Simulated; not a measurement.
The program was given this input:
Input:
```yaml
crystal:
  periodic: [false, false, false]
  atoms:
    - {symbol: C, position_ang: [0.00000000, 0.19874800, -0.78725300]}
    - {symbol: Si, position_ang: [0.00000000, 0.19874800, 1.09291600]}
    - {symbol: H, position_ang: [0.00000000, -0.82101400, -1.17915000]}
    - {symbol: H, position_ang: [-0.88314000, 0.70862900, -1.17915000]}
    - {symbol: H, position_ang: [0.88314000, 0.70862900, -1.17915000]}
    - {symbol: H, position_ang: [-1.20484400, -0.49686900, 1.61589500]}
    - {symbol: H, position_ang: [1.20484400, -0.49686900, 1.61589500]}
basis:
  gaussian:
    orbitals: STO-3G
total_charge: -1
magnetization: {spin_polarized: false}
correlation: {method: ccsd_t}
```

### Question
What does this run give for the coupled-cluster correlation energy (without the perturbative part), number of basis functions, total energy?

### Answer

- coupled-cluster correlation energy (without the perturbative part): -0.1170 Eh
- number of basis functions: 19
- total energy: -325.7722 Eh

A gas-phase anion may not be bound at this level; its values then depend on the basis.
